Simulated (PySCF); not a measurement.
**Electron correlation in Ne (neon, neutral)**

[Ne], closed-shell 1S. Calculation: PySCF 2.14, in dyall-av3z (15s9p3d2f, 71 functions); no relativity, point nucleus. Frozen: 1s2; 8 electrons correlated; the 14 highest virtual orbitals of each spin left out.

```csv
level,correlation energy (mhartree)
CCSD,-282.69
(T),-5.56
CCSD(T),-288.25
```

Diagnostics: T1 = 0.0074, D1 = 0.0117, largest double amplitude 0.019.

Q: Is a single reference adequate?

A: Yes: T1 lies below 0.03 and no double amplitude reaches 0.07.
